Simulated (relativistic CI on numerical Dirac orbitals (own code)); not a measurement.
## Inner-shell lines of Bk⁶¹⁺

Calculated at this level of theory: Dirac-Coulomb-Breit CI, separate exchange-only KLI orbitals for each configuration, model QED (radiative potential, 1s self-energy scaled to tabulated hydrogen-like ionisation energies), unscaled Slater integrals (own radial code, finite nucleus).

Configurations in the expansion (outside the closed core [Ar] 4s2 4p6): 3d10, 3d9.4f, 3d9.5p, 3d9.5f. Levels of other configurations are missing.

The table holds the strongest lines. The upper levels have an inner-shell vacancy. Auger decay, open to those above the ionisation limit, is not computed, and radiative decays to configurations outside the model are missing too. Absolute energies can be off by a few tenths of a per cent, so close lines can change order. LS names give the leading component, which can be well under half, for lower levels too. Brackets number the levels in order of energy.

```csv
E (eV),Upper,Lower,A (s⁻¹),gA (s⁻¹)
4011.3,3d9.4f 3P°_1 [3],3d10 1S_0 [1],1.08e+12,3.23e+12
4075.5,3d9.4f 1P°_1 [13],3d10 1S_0 [1],8.45e+14,2.53e+15
4283.6,3d9.4f 1P°_1 [20],3d10 1S_0 [1],1.14e+15,3.43e+15
5098.5,3d9.5p 1P°_1 [26],3d10 1S_0 [1],1.13e+13,3.38e+13
5152.7,3d9.5p 3D°_1 [29],3d10 1S_0 [1],1.22e+13,3.66e+13
5334.4,3d9.5p 3P°_1 [31],3d10 1S_0 [1],1.84e+12,5.51e+12
5380.8,3d9.5f 3P°_1 [35],3d10 1S_0 [1],7.42e+11,2.23e+12
5409.6,3d9.5f 1P°_1 [45],3d10 1S_0 [1],4.49e+14,1.35e+15
5630.4,3d9.5f 1P°_1 [50],3d10 1S_0 [1],4.07e+14,1.22e+15
```

Time and hardware: the run behind this needed 0.44 s of wall time on one thread (processor not recorded).
